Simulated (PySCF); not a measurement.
Symmetry of computed structures. The calculation used PBE0-D3(BJ)/def2-SVP geometry optimisation, gas phase (PySCF). The symmetry is that of the one conformer found, every atom within 0.08 Å of its image; none is proved a minimum here. The geometries of the anions come from a basis without diffuse functions.

Problem. What symmetry has `[CH2:1][CH2:2][O:3][CH2:4][CH3:5]` (doublet state) with H–C1–C2–O3 5° and -179°, C1–C2–O3–C4 175°, C2–O3–C4–C5 75°?

Solution. C1; near-prolate asymmetric top; symmetry number 1; this conformer is chiral (no improper operation); dipole 1.34 D; A, B, C = 14398, 2605, 2440 MHz.

Problem. What symmetry has `[cH:1]1[cH:2][s:3][c:4](-[c:5]2[cH:6][cH:7][o:8][cH:9]2)[cH:10]1` with S3–C4–C5–C6 180°?

Solution. Cs; near-prolate asymmetric top; symmetry number 1; 2 operations, which sort the 16 atoms into 16 sets; dipole 0.89 D, in the ab plane, which is the mirror; heavy atoms equivalent by symmetry: none.

Problem. Point group, rotor type and polarity of `[CH3:1][C:2]([CH3:3])([CH3:4])[O-:5]` (charge -1)?

Solution. C3v; oblate symmetric top; symmetry number 3; 6 operations, which sort the 14 atoms into 5 sets; dipole about the centre of mass 3.09 D, along the axis; A, B, C = 4843, 4842, 4539 MHz; heavy atoms equivalent by symmetry: C1/C3/C4.

Problem. Point group, rotor type and polarity of `[CH2:1]=[CH:2][CH2:3][C@H:4]([Cl:5])[C:6]1=[CH:7][C:8](=[CH2:9])[C:10]1=[CH2:11]` with C1–C2–C3–C4 112°, C2–C3–C4–Cl5 -177°, C3–C4–C6–C7 100°?

Solution. C1; asymmetric top; symmetry number 1; this conformer is chiral (no improper operation); dipole 1.29 D; A, B, C = 1109, 740.4, 485.3 MHz.

Problem. Point group, rotor type and polarity of `[CH3:1][S:2][c:3]1[cH:4][cH:5][cH:6][cH:7][c:8]1[F:9]` with C1–S2–C3–C4 -1°, H–C1–S2–C3 -62° (nearest H)?

Solution. Cs; asymmetric top; symmetry number 1; 2 operations, which sort the 16 atoms into 15 sets; dipole 2.45 D, in the ab plane, which is the mirror; A, B, C = 2338, 1164, 780.9 MHz; heavy atoms equivalent by symmetry: none.

Problem. `[cH:1]1[cH:2][o:3][c:4](-[c:5]2[cH:6][cH:7][cH:8][s:9]2)[cH:10]1` with O3–C4–C5–C6 0°: symmetry, top, dipole?

Solution. Cs; asymmetric top; symmetry number 1; 2 operations, which sort the 16 atoms into 16 sets; dipole 0.19 D, in the ab plane, which is the mirror.

Problem. What symmetry has `[SiH3:1][GeH2:2][CH:3]1[CH2:4][CH2:5][CH2:6]1` with Si1–Ge2–C3–C4 49°, Ge2–C3–C4–C5 -101°, C3–C4–C5–C6 -16°, C4–C5–C6–C3 16°, Ge2–C3–C6–C5 101°?

Solution. Cs; asymmetric top; symmetry number 1; 2 operations, which sort the 18 atoms into 13 sets; dipole 1.11 D, in the ab plane, which is the mirror; heavy atoms equivalent by symmetry: C4/C6.

Run times: 7 timed runs behind this (PBE0-D3(BJ)/def2-SVP geometry optimisation; inputs of 14 to 22 atoms) took 25 s to 5.7 min of wall time each (median 90 s), on one thread of AMD EPYC 9R45 or Intel Xeon Platinum 8259CL (where recorded). Some hosts were shared, so the times are rough.
